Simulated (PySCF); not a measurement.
A side-by-side comparison of computed properties.

First species: C4H7ClN2Si.
Geometry (GFN2-xTB, Å), atoms numbered from 1 in this order:
```xyz
15
C4H7ClN2Si angstrom
N      2.5021    1.5091    0.4131
C      2.0053    0.4887    0.5564
C      1.3497   -0.7739    0.6986
Si     0.1903   -1.1011   -0.7996
Cl    -0.8744   -2.7657   -0.3852
C     -0.9624    0.4162   -0.9740
C     -1.6599    0.6921    0.3220
N     -1.3215    1.4938    1.2223
H      2.1065   -1.5547    0.7886
H      0.7705   -0.7553    1.6255
H      0.9771   -1.2957   -2.0157
H     -0.3596    1.2808   -1.2579
H     -1.6972    0.2364   -1.7580
H     -2.5513    0.1002    0.5134
H     -0.4796    2.0371    1.0285
```

Second species: C6H9OP.
SMILES: `C1=CCP(C1)(C=C)=O`

Levels: CAM-B3LYP/def2-SVPD for HOMO energy, LUMO energy, HOMO–LUMO gap and static isotropic polarisability; TDDFT CAM-B3LYP/def2-SVPD for lowest singlet excitation; TDA CAM-B3LYP/def2-SVPD for lowest triplet excitation (Tamm–Dancoff). Geometries: GFN2-xTB. All species are isolated and taken at one optimised geometry, non-relativistic unless stated. Electronic properties by PySCF.

Dipoles, sizes and rotational constants follow the conformer. The torsions of the flexible species, by atom-mapped SMILES:
- `[H]/[N:8]=[CH:7]\[CH2:6][Si@@H:4]([CH2:3][C:2]#[N:1])[Cl:5]`: C2–C3–Si4–Cl5 -172°, C3–Si4–C6–C7 -54°, Si4–C6–C7–N8 95°

The conformers of `C=CP1(=O)CC=CC1` aren't listed.

(1) Which of the two has the higher static isotropic polarisability, and by how much?

(2) Which has the higher LUMO energy?

(3) Which has the higher HOMO energy?

(4) Which of the two has the higher HOMO–LUMO gap, and by how much?

(5) Which of the two has the higher S1 energy, and by how much?

## Answers

(1) The first: 93.3 au against 91.0 au, a difference of 2.3 au.

(2) The second: 0.46 eV against 0.37 eV, a difference of 0.09 eV.

(3) The second: -8.90 eV against -9.10 eV, a difference of 0.20 eV.

(4) The first: 9.47 eV against 9.36 eV, a difference of 0.11 eV.

(5) The second: 6.16 eV against 5.11 eV, a difference of 1.05 eV.

On the first: The principal polarisabilities are 80.3, 87.5 and 112.1 au; their mean is the isotropic value. S1 lies 4.36 eV below the HOMO–LUMO gap; its leading configuration is HOMO→LUMO, weight 0.76.

On the second: S1 lies 3.20 eV below the HOMO–LUMO gap; its leading configuration is HOMO→LUMO, weight 0.49, beside HOMO−2→LUMO, weight 0.45. The principal polarisabilities are 79.3, 85.7 and 108.0 au; their mean is the isotropic value.

Of two timed runs behind this (TDDFT CAM-B3LYP/def2-SVPD; inputs of 15 to 17 atoms), the shorter needed 61 s of wall time and the longer 1.7 min, on one thread of Arm Neoverse N1 or Arm Neoverse V2. The hosts were shared with other jobs.
